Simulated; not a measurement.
Species: the hassium ion Hs+. Configuration: [Rn] 5f14 6d5 7s1.75 7d0.25 (fractional occupations, a model configuration).

Method: Dirac Kohn-Sham, BP86, spin-unpolarised, spherical densities, point nucleus; open shells fill j = l - 1/2 first; computed with a radial shooting solver on a logarithmic mesh with Libxc functionals.

Energy parts (hartree):
| part | energy |
|---|---|
| total | -42968.3656 |
| kinetic | 60021.1259 |
| electron-nucleus | -117785.1621 |
| Hartree | 15453.8710 |
| exchange-correlation | -658.2004 |

Orbitals (lengths in bohr, moments of r in powers of bohr; <r^-3> diverges for s and p1/2; r(90%) holds 90 % of the orbital's charge):
orbital	occ.	eigenvalue (hartree)	r(90%)	<r^4>	<r^-3>	small-component weight
1s1/2	2	-6413.594	0.0198	7.714e-08	-	1.90e-01
2s1/2	2	-1280.521	0.0692	9.518e-06	-	4.64e-02
2p1/2	2	-1239.087	0.0589	5.136e-06	-	4.65e-02
2p3/2	4	-913.1331	0.0759	0.00001386	64350	3.59e-02
3s1/2	2	-339.3922	0.169	0.0003421	-	1.62e-02
3p1/2	2	-320.9606	0.161	0.0002816	-	1.61e-02
3p3/2	4	-242.7714	0.193	0.0005763	17180	1.30e-02
3d3/2	4	-216.3131	0.171	0.0003496	3104	1.29e-02
3d5/2	6	-202.4167	0.179	0.0004210	2132	1.22e-02
4s1/2	2	-94.95239	0.350	0.006498	-	6.23e-03
4p1/2	2	-86.36013	0.349	0.006378	-	6.11e-03
4p3/2	4	-64.41935	0.407	0.01186	4943	4.91e-03
4d3/2	4	-51.70074	0.405	0.01141	867.3	4.68e-03
4d5/2	6	-48.04185	0.420	0.01330	575.4	4.43e-03
4f5/2	6	-31.31509	0.405	0.01129	154.5	4.08e-03
4f7/2	8	-30.25591	0.412	0.01213	140.9	3.97e-03
5s1/2	2	-23.81324	0.685	0.09783	-	2.30e-03
5p1/2	2	-20.12830	0.706	0.1096	-	2.18e-03
5p3/2	4	-14.04777	0.826	0.2051	1361	1.69e-03
5d3/2	4	-8.86711	0.899	0.2855	212.0	1.46e-03
5d5/2	6	-7.99447	0.938	0.3379	137.5	1.36e-03
5f5/2	6	-2.02559	1.21	0.9716	25.02	9.11e-04
5f7/2	8	-1.86079	1.25	1.090	22.29	8.71e-04
6s1/2	2	-4.23164	1.45	1.944	-	6.28e-04
6p1/2	2	-3.00717	1.59	2.796	-	5.32e-04
6p3/2	4	-1.88092	1.96	6.417	232.9	3.55e-04
6d3/2	4	-0.59644	2.86	29.04	19.81	1.80e-04
6d5/2	1	-0.51879	3.08	39.06	11.83	1.55e-04
6f5/2	0	-0.05816	15.2	22370	0.007769	2.82e-06
6f7/2	0	-0.05812	15.2	22440	0.007613	2.82e-06
7s1/2	1.75	-0.61278	3.72	83.44	-	9.59e-05
7p1/2	0	-0.37636	4.60	193.8	-	6.28e-05
7p3/2	0	-0.26930	5.81	489.3	21.91	4.04e-05
7d3/2	0.25	-0.10973	10.8	5569	0.9079	1.09e-05
7d5/2	0	-0.10601	11.1	6378	0.5979	1.03e-05

The highest occupied level is 7d3/2 at -2.986 eV. The configuration is held as typed, so some empty levels lie below it. Summed over all electrons, <r^2> = 83.88 bohr^2, which gives a Langevin (diamagnetic) susceptibility term of -66.4 x 10^-6 cm^3/mol. The density falls to 0.001 e/bohr^3 at r = 4.27 bohr.

Timing: the calculation behind this took 0.31 s of wall time on one thread (processor not recorded).
